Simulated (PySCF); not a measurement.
## Dipole moment and polarisability across levels of theory

Compound: furfural, C5H4O2.
SMILES: `O=Cc1ccco1`

PySCF, dipoles from the SCF density, polarisabilities from static response with core orbitals frozen. One conformer (not necessarily the lowest) at the PBE0-D3(BJ)/def2-SVP geometry, without solvent, vibrations or thermal averaging.

The anisotropy is √(½[(α1 − α2)² + (α2 − α3)² + (α3 − α1)²]).

```
              level  μ (D)  α (Å³)  anisotropy (Å³)
      LDA/def2-SVPD  3.790   10.17             7.73
      PBE/def2-SVPD  3.707   10.13             7.76
    B3LYP/def2-SVPD  3.746    9.89             7.40
     PBE0/def2-SVPD  3.709    9.77             7.27
BHandHLYP/def2-SVPD  3.772    9.55             6.92
CAM-B3LYP/def2-SVPD  3.671    9.69             7.02
  wB97X-D/def2-SVPD  3.656    9.72             6.96
  LC-wPBE/def2-SVPD  3.523    9.42             6.61
       HF/def2-SVPD  3.846    9.27             6.32
        PBE0/6-31G*  3.528    7.99             7.87
      PBE0/def2-SVP  3.437    8.29             7.23
       PBE0/6-31+G*  3.738    9.38             7.33
   PBE0/aug-cc-pVDZ  3.651    9.98             7.35
     PBE0/def2-TZVP  3.627    9.43             7.33
```

The dipole runs from 3.44 D (PBE0/def2-SVP) to 3.85 D (HF/def2-SVPD). No reference polarisability is at hand; against PBE0 in the largest diffuse basis at hand (aug-cc-pVDZ) the other PBE0 rows deviate by 6-31G* -20%, def2-SVP -17%, 6-31+G* -6%, def2-SVPD -2%, def2-TZVP -6%. In one basis (def2-SVPD) the functionals order the polarisability from HF (lowest) to LDA (highest), a spread of 10%. With PBE0 the polarisability is 8.57 Å³ without diffuse functions (mean of 6-31G*, def2-SVP and def2-TZVP) and 9.71 Å³ with them (mean of 6-31+G*, def2-SVPD and aug-cc-pVDZ).

Cost: 14 timed runs behind this (inputs of 11 atoms) took 9.6 s to 1.7 min of wall time each (median 55 s), on one thread (processor not recorded). For example: TDDFT PBE0/6-31G*, 9.6 s; TDDFT PBE0/6-31+G*, 14 s; TDDFT BHandHLYP/def2-SVPD, 38 s; TDDFT B3LYP/def2-SVPD, 73 s; TDDFT wB97X-D/def2-SVPD, 77 s; TDDFT PBE/def2-SVPD, 1.7 min. The times give a sense of scale, and aren't a controlled comparison.
